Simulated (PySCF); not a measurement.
# A survey of 19F NMR shifts

Theoretical values (PySCF 2.14): structure optimised with PBE0-D3(BJ)/def2-SVP, PBE0/pcSseg-1 with gauge-including orbitals. A single conformation, fast rotation and ring inversion assumed for equivalent nuclei, relativity neglected, isolated molecule.

Shieldings were converted by a linear fit to measured shifts: 19F (scatter 6.9 ppm rms, 7.7 ppm with the 5 outliers that the fit left out vs CFCl3, solution or neat liquid, with a term for F on sp3 carbon). A few per cent of atoms miss by over 2 rms, more outside the fitted compound classes.

**Question.** Give the 19F shifts of `FC(F)[C@@H]1CO[C@H](F)C1`, `C[C@@H]1[C@H](F)[C@@H]1OC(F)F`, `FC(F)(F)[C@@H]1CCOC1`, `FC(F)[C@@H]1CO[C@@H](F)C1`, `COC1(C(F)(F)F)CC1`, `CC[C@H](C=O)C(F)(F)F`, `C[C@]1(C(F)(F)F)CCO1`.

**Answer.** 
```tsv
compound	environment	δ (ppm)
[F:1][CH:2]([F:3])[C@@H:4]1[CH2:5][O:6][C@H:7]([F:8])[CH2:9]1	F8: fluorine on an sp3 carbon	-109.5
[F:1][CH:2]([F:3])[C@@H:4]1[CH2:5][O:6][C@H:7]([F:8])[CH2:9]1	F1: fluorine of a CF2 group	-119.8
[F:1][CH:2]([F:3])[C@@H:4]1[CH2:5][O:6][C@H:7]([F:8])[CH2:9]1	F3: fluorine of a CF2 group	-122.2
[CH3:1][C@@H:2]1[C@H:3]([F:4])[C@@H:5]1[O:6][CH:7]([F:8])[F:9]	F9: fluorine of a CF2 group	-84.2
[CH3:1][C@@H:2]1[C@H:3]([F:4])[C@@H:5]1[O:6][CH:7]([F:8])[F:9]	F8: fluorine of a CF2 group	-84.6
[CH3:1][C@@H:2]1[C@H:3]([F:4])[C@@H:5]1[O:6][CH:7]([F:8])[F:9]	F4: fluorine on an sp3 carbon	-242.0
FC(F)(F)[C@@H]1CCOC1	fluorine of a CF3 group (×3)	-70.3
[F:1][CH:2]([F:3])[C@@H:4]1[CH2:5][O:6][C@@H:7]([F:8])[CH2:9]1	F3: fluorine of a CF2 group	-114.7
[F:1][CH:2]([F:3])[C@@H:4]1[CH2:5][O:6][C@@H:7]([F:8])[CH2:9]1	F8: fluorine on an sp3 carbon	-115.7
[F:1][CH:2]([F:3])[C@@H:4]1[CH2:5][O:6][C@@H:7]([F:8])[CH2:9]1	F1: fluorine of a CF2 group	-133.5
COC1(C(F)(F)F)CC1	fluorine of a CF3 group (×3)	-72.1
CC[C@H](C=O)C(F)(F)F	fluorine of a CF3 group (×3)	-67.6
C[C@]1(C(F)(F)F)CCO1	fluorine of a CF3 group (×3)	-85.9
```

Timing: 7 timed runs behind this (PBE0/pcSseg-1 NMR shielding; inputs of 16 atoms) took 24 to 34 s of wall time each (median 32 s), on one thread of Arm Neoverse V1 or Arm Neoverse V2. The hosts were shared, so the times are rough.
